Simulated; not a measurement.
Reactions of C2H9NOSi (`NCCO[SiH3]`).

Computed with an electronic-structure code on PBE0-D4/def2-TZVP structures; ΔE is electronic, products minus reactants. CCSD(T)/CBS adds triple-zeta CCSD(T) − MP2 to the extrapolated MP2 energy (def2 sets, frozen cores). This one scheme is used for every species. Functionals use def2-TZVPP. Triplets are unrestricted, without spin–orbit coupling. Elements past krypton have def2 core potentials. For Ga, Ge, In outer-core shells are correlated without core-valence functions, which leaves a few kJ/mol of doubt a bond. Scalar relativity is left out up to krypton. Each species was taken in one conformer, which may not be the lowest.

```csv
reaction,ωB97X-V (eV),HF/CBS(def2) (eV),PBE0-D4 (eV),CCSD(T)/CBS(def2) (eV)
`NCCO[SiH3]` + `C[O][Ga]([OH])[SH]` → `C[O][Ga]([SH])[O][SiH3]` + `NCCO`,-0.11,-0.19,-0.11,-0.12
`NCCO[SiH3]` → `C[SiH](N)CO`,-0.51,-0.23,-0.62,-0.55
`NCCO[SiH3]` → `[CH2]` (triplet) + `NCO[SiH3]`,4.43,2.82,4.28,4.34
`NCCO[SiH3]` + NH₃ → `NCO[SiH3]` + CH₃NH₂,0.22,0.17,0.22,0.29
`NCCO[SiH3]` + `C[N](C)[InH2]` → `C[N]([SiH3])[InH2]` + `COCCN`,0.49,0.56,0.48,0.51
`NCCO[SiH3]` + `O[SiH2][GeH3]` → `[SiH3]O[SiH2][GeH3]` + `NCCO`,-0.16,-0.24,-0.16,-0.17
`NCCO[SiH3]` → `CO[SiH](C)N`,-1.72,-1.71,-1.76,-1.79
`NCCO[SiH3]` + `C[CH2][GeH3]` → `C[CH2][GeH2][SiH3]` + `NCCO`,0.74,1.01,0.59,0.73
```

Largest T1 diagnostic: 0.017, for `C[N](C)[InH2]`.

Wall-clock times of runs on species here (3 to 14 atoms): PBE0-D4/def2-TZVPP single point (17 runs), 0.46 to 7.5 s each on 2 to 4 threads, plus one NVIDIA H100 GPU for 2 of the runs; PBE0-D4/def2-TZVP vibrational analysis (14 runs), 1.9 s to 5.1 min each on 2 to 4 threads. They ran on various AMD EPYC, Arm Neoverse and Intel Xeon processors (where recorded). Some hosts and some GPUs were shared, and the program was a development build.
